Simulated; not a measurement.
Question: Neutral francium, [Rn] 7s1. Method: non-relativistic Kohn-Sham, LDA (Slater exchange, Perdew-Wang correlation), spin-polarised, spherical densities, point nucleus; computed with a radial shooting solver on a logarithmic mesh with Libxc functionals. Every spin shell is full or empty, so the densities are truly spherical. Functionals are evaluated on that one density, not self-consistently. Rank these orbital-free kinetic functionals by their error against the exact value of the orbitals, and give that value: Thomas-Fermi, von Weizsacker, TF + vW, TF + vW/5, LC94, APBEK, Perdew 92, Pearson, LKT, Ernzerhof.

Answer: Exact: 22463.6 hartree. From best to worst, with 100 (|E| - |E exact|)/|E exact| (equal figures are ties): LC94 +0.04, APBEK +0.06, Ernzerhof -0.46, Perdew 92 -0.65, Pearson -0.80, TF + vW/5 +2.40, Thomas-Fermi -4.48, LKT +15.41, TF + vW +29.91, von Weizsacker -65.61.

The run behind this took 0.45 s (wall time) on one thread (processor not recorded).
